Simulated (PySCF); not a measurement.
Isomers of C8H16.

All values: PBE0/pcSseg-1 (PySCF) at GFN2-xTB geometries, gas phase, one conformer each. Dipoles and anisotropies that the point group forbids are given as zero.

Question: Rank by LUMO energy, lowest first.
A. `[CH3:1][C@@H:2]1[CH2:3][CH2:4][CH2:5][CH2:6][C@H:7]1[CH3:8]` with C1–C2–C3–C4 178°, C2–C3–C4–C5 58°, C3–C4–C5–C6 -57°, C4–C5–C6–C7 58°
B. `[CH2:1]=[C:2]([CH3:3])[CH2:4][C:5]([CH3:6])([CH3:7])[CH3:8]` with C1–C2–C4–C5 -84°
C. `[CH3:1][C:2]([CH3:3])=[C:4]([CH3:5])[CH:6]([CH3:7])[CH3:8]` with C2–C4–C6–C7 104°
D. `[CH3:1][C@@H:2]1[CH2:3][CH2:4][CH2:5][C@@H:6]([CH3:7])[CH2:8]1` with C1–C2–C3–C4 -179°, C2–C3–C4–C5 58°, C3–C4–C5–C6 -57°, C4–C5–C6–C7 -72°

Answer: B (0.49 eV), C (0.89 eV), D (1.40 eV), A (1.63 eV).

All values together:

```
                SMILES  μ (D)  HOMO (eV)  LUMO (eV)  lowest IAO charge (e)  highest IAO charge (e)  lowest Hirshfeld charge (e)  highest Hirshfeld charge (e)
 C[C@@H]1CCC[C@H](C)C1   0.15      -8.18       1.54             -0.416 (C)              +0.136 (H)                   -0.119 (C)                    +0.038 (H)
  C[C@H]1CC[C@H](C)CC1   0.00      -8.15       1.62             -0.417 (C)              +0.136 (H)                   -0.119 (C)                    +0.038 (H)
       CC(C)=C(C)C(C)C   0.13      -6.22       0.89             -0.426 (C)              +0.147 (H)                   -0.121 (C)                    +0.042 (H)
C[C@@H]1CCC[C@@H](C)C1   0.09      -8.15       1.40             -0.419 (C)              +0.137 (H)                   -0.120 (C)                    +0.038 (H)
   C[C@@H]1CCCC[C@H]1C   0.05      -8.14       1.63             -0.417 (C)              +0.136 (H)                   -0.120 (C)                    +0.038 (H)
          CC(C)C1CCCC1   0.07      -8.56       1.41             -0.417 (C)              +0.136 (H)                   -0.119 (C)                    +0.038 (H)
       C=C(C)CC(C)(C)C   0.45      -6.98       0.49             -0.420 (C)              +0.148 (H)                   -0.122 (C)                    +0.044 (H)
```

Conformers: `[CH3:1][C@@H:2]1[CH2:3][CH2:4][CH2:5][C@H:6]([CH3:7])[CH2:8]1` with C1–C2–C3–C4 180°, C2–C3–C4–C5 58°, C3–C4–C5–C6 -58°, C4–C5–C6–C7 180°; `[CH3:1][C@H:2]1[CH2:3][CH2:4][C@H:5]([CH3:6])[CH2:7][CH2:8]1` with C1–C2–C3–C4 180°, C2–C3–C4–C5 -58°, C3–C4–C5–C6 180°, C4–C5–C7–C8 -57°; `[CH3:1][C:2]([CH3:3])=[C:4]([CH3:5])[CH:6]([CH3:7])[CH3:8]` with C2–C4–C6–C7 104°; `[CH3:1][C@@H:2]1[CH2:3][CH2:4][CH2:5][C@@H:6]([CH3:7])[CH2:8]1` with C1–C2–C3–C4 -179°, C2–C3–C4–C5 58°, C3–C4–C5–C6 -57°, C4–C5–C6–C7 -72°; `[CH3:1][C@@H:2]1[CH2:3][CH2:4][CH2:5][CH2:6][C@H:7]1[CH3:8]` with C1–C2–C3–C4 178°, C2–C3–C4–C5 58°, C3–C4–C5–C6 -57°, C4–C5–C6–C7 58°; `[CH3:1][CH:2]([CH3:3])[CH:4]1[CH2:5][CH2:6][CH2:7][CH2:8]1` with C1–C2–C4–C5 -176°, C2–C4–C5–C6 -158°, C4–C5–C6–C7 43°, C5–C6–C7–C8 -35°, C6–C7–C8–C4 14°; `[CH2:1]=[C:2]([CH3:3])[CH2:4][C:5]([CH3:6])([CH3:7])[CH3:8]` with C1–C2–C4–C5 -84°.

Cost: 7 timed runs behind this (PBE0/pcSseg-1 NMR shielding; inputs of 24 atoms) took 38 to 77 s of wall time each (median 59 s), on one thread (processor not recorded).
